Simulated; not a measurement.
PBE exchange is replaced step by step with exact exchange (0 % is PBE, 25 % PBE0; no dispersion term), basis def2-TZVP. System: the cluster Li₂Cl₂⁺ (the lowest doublet isomer of a short search). Total charge 1; doublet. Geometry: PBE-D4/def2-TZVP, each spin state at its own.

The relaxed quartet has other bonds than the doublet, so its gap is one between isomers.

Geometry of the doublet:

```xyz
4

Li    0.6470    1.4162    1.0690
Li   -0.6514   -1.4153   -1.0673
Cl   -0.2342    0.8644   -0.9997
Cl    0.2386   -0.8653    0.9979
```

In the doublet, Cl3 and Cl4 lie 2.68 Å apart (atoms count from 1), so these atoms are partly bonded to each other. In the quartet geometry the species has come apart into loosely held pieces. In the quartet, Cl3 and Cl4 lie 2.42 Å apart (atoms count from 1), so these atoms are partly bonded to each other. The structure comes from a short search, and lower isomers may exist.

HOMO and LUMO are taken over both spins.

| exact exchange (%) | HOMO (eV) | LUMO (eV) | gap (eV) | ⟨S²⟩ | quartet − doublet (kJ/mol) |
| --- | --- | --- | --- | --- | --- |
| 0 | -11.84 | -10.76 | 1.08 | 0.752 | 575.6 |
| 10 | -12.44 | -10.40 | 2.04 | 0.753 | 593.3 |
| 15 | -12.73 | -10.21 | 2.52 | 0.754 | 602.1 |
| 25 | -13.33 | -9.84 | 3.49 | 0.755 | 619.6 |
| 35 | -13.93 | -9.47 | 4.46 | 0.757 | 636.9 |
| 50 | -14.84 | -8.91 | 5.93 | 0.759 | 658.4 |

Task: Fit a straight line to the column «quartet − doublet (kJ/mol)» against the share of exact exchange and predict its value at 5 %.

Result: With x = exact exchange (%) and y = quartet − doublet (kJ/mol): mean x = 22.5, mean y = 614.3; Σ(x − x̄)(y − ȳ) = 2733, Σ(x − x̄)² = 1638; slope b = 1.668, intercept a = ȳ − b·x̄ = 576.8. The residuals of the fitted rows reach 1.8. At x = 5 the line gives 576.8 + (1.668 × 5) = 585.1; the run gave 584.5, 0.6 less than the line.

Run times: 14 timed runs behind this (inputs of 4 atoms) took 1.6 to 10 s of wall time each (median 2 s), on 4 threads of Arm Neoverse N1. Launch command: `dft run in.yaml --threads 4 --pin off --events-out ev --progress --plain --max-ram 3916MiB`. The hosts were shared, so the times are rough. The program was a development build.
